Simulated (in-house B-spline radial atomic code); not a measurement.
No II (No+): [Xe] 4f14 5d10 5f14 6s2 (6p1/2)1 (6p3/2)4 7s1 (11p3/2)1 (an excited or competing configuration)

Computed with a radial B-spline atomic code at the basis-set limit: Dirac-Hartree-Fock, average of the jj configuration, Fermi nucleus of rms radius 5.89892 fm.

Screening seen three ways: the hydrogenic charge with the same mean radius, Z_r = [3n² - l(l+1)]/(2<r>), the one with the same energy, Z_e = n√(-2ε), and Slater's rules. Values are occupation-weighted means over j. An effective charge above Z reflects the relativistic contraction of the inner shells.

```json
{"shell": "1s", "electrons": "2", "ε (eV)": "-150410", "<r> (bohr)": "0.01162", "Z_r": "129.09", "Z_e": "105.14", "Slater": "101.70"}
{"shell": "2s", "electrons": "2", "ε (eV)": "-29485", "<r> (bohr)": "0.04783", "Z_r": "125.45", "Z_e": "93.10", "Slater": "97.85"}
{"shell": "2p", "electrons": "6", "ε (eV)": "-24192", "<r> (bohr)": "0.04588", "Z_r": "108.99", "Z_e": "84.33", "Slater": "97.85"}
{"shell": "3s", "electrons": "2", "ε (eV)": "-7785.7", "<r> (bohr)": "0.1252", "Z_r": "107.79", "Z_e": "71.76", "Slater": "90.75"}
{"shell": "3p", "electrons": "6", "ε (eV)": "-6309.6", "<r> (bohr)": "0.1308", "Z_r": "95.59", "Z_e": "64.60", "Slater": "90.75"}
{"shell": "3d", "electrons": "10", "ε (eV)": "-4937.1", "<r> (bohr)": "0.1217", "Z_r": "86.27", "Z_e": "57.15", "Slater": "80.85"}
{"shell": "4s", "electrons": "2", "ε (eV)": "-2158.8", "<r> (bohr)": "0.2699", "Z_r": "88.92", "Z_e": "50.39", "Slater": "74.25"}
{"shell": "4p", "electrons": "6", "ε (eV)": "-1664.7", "<r> (bohr)": "0.2922", "Z_r": "78.71", "Z_e": "44.25", "Slater": "74.25"}
{"shell": "4d", "electrons": "10", "ε (eV)": "-1150.6", "<r> (bohr)": "0.3049", "Z_r": "68.87", "Z_e": "36.78", "Slater": "62.85"}
{"shell": "4f", "electrons": "14", "ε (eV)": "-679.22", "<r> (bohr)": "0.2943", "Z_r": "61.15", "Z_e": "28.26", "Slater": "51.45"}
{"shell": "5s", "electrons": "2", "ε (eV)": "-531.24", "<r> (bohr)": "0.5505", "Z_r": "68.12", "Z_e": "31.24", "Slater": "44.35"}
{"shell": "5p", "electrons": "6", "ε (eV)": "-368.01", "<r> (bohr)": "0.6197", "Z_r": "58.90", "Z_e": "26.00", "Slater": "44.35"}
{"shell": "5d", "electrons": "10", "ε (eV)": "-189.41", "<r> (bohr)": "0.7219", "Z_r": "47.79", "Z_e": "18.66", "Slater": "30.85"}
{"shell": "6s", "electrons": "2", "ε (eV)": "-93.856", "<r> (bohr)": "1.218", "Z_r": "44.34", "Z_e": "15.76", "Slater": "12.70"}
{"shell": "6p", "electrons": "5", "ε (eV)": "-50.438", "<r> (bohr)": "1.549", "Z_r": "34.22", "Z_e": "11.55", "Slater": "12.70"}
{"shell": "5f", "electrons": "14", "ε (eV)": "-33.416", "<r> (bohr)": "1.013", "Z_r": "31.11", "Z_e": "7.84", "Slater": "19.45"}
{"shell": "7s", "electrons": "1", "ε (eV)": "-19.28", "<r> (bohr)": "3.167", "Z_r": "23.21", "Z_e": "8.33", "Slater": "4.05"}
{"shell": "11p", "electrons": "1", "ε (eV)": "-1.2193", "<r> (bohr)": "33.12", "Z_r": "5.45", "Z_e": "3.29", "Slater": "2.00"}
```

The least bound orbital is 11p3/2 at -1.219 eV, and it is also the most diffuse (<r> = 33.12 bohr). The part-filled 6p shell lies below the filled 5f shell in orbital energy.

For the 1s electron the small component carries 16.3 % of the norm, the zero-frequency Breit interaction raises the level by 739 eV, self-energy by 541.3 eV, and vacuum polarisation lowers it by 159.3 eV.

The calculation behind this needed 8.1 s (wall time) on one thread (processor not recorded).
